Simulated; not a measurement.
Values are calculated unless marked as measured or tabulated.
Ar15+, 3 electrons, occupied as [He] 3d1 (not the ground configuration).

Code: a radial shooting solver on a logarithmic mesh with Libxc functionals. Model: Dirac Kohn-Sham, OLYP, spin-unpolarised, spherical densities, point nucleus; open shells fill j = l - 1/2 first.

Energy parts (hartree):
| part | energy |
|---|---|
| total | -328.39014 |
| kinetic | 331.04853 |
| electron-nucleus | -674.13447 |
| Hartree | 26.42442 |
| exchange-correlation | -11.72862 |

Orbitals (lengths in bohr, moments of r in powers of bohr; r(max) is where P^2 peaks):
orbital  occ.  eigenvalue (hartree)     <r^2>   r(max)      <r^4>
1s1/2       2             -145.7264  0.009624  0.05584  0.0002355
2s1/2       0             -33.21342    0.1472   0.3064    0.03581
2p1/2       0             -32.16524    0.1102   0.2389    0.02304
2p3/2       0             -32.03121    0.1113   0.2403    0.02345
3d3/2       1             -13.63456    0.4935   0.5618     0.3949
3d5/2       0             -13.62360    0.4946   0.5625     0.3964
4d3/2       0              -7.61248     2.018    1.349      5.755
4d5/2       0              -7.60810     2.021    1.350      5.768
4f5/2       0              -7.50911     1.482    1.034      3.210
4f7/2       0              -7.50701     1.483    1.034      3.214

The highest occupied level is 3d3/2 at -371.02 eV. The configuration is held as typed, so some empty levels lie below it. The density falls to 0.001 e/bohr^3 at r = 1.51 bohr. Summed over all electrons, <r^2> = 0.5128 bohr^2, which gives a Langevin (diamagnetic) susceptibility term of -0.406 x 10^-6 cm^3/mol.

Time and hardware: the run behind this took 0.08 s on one thread (processor not recorded).
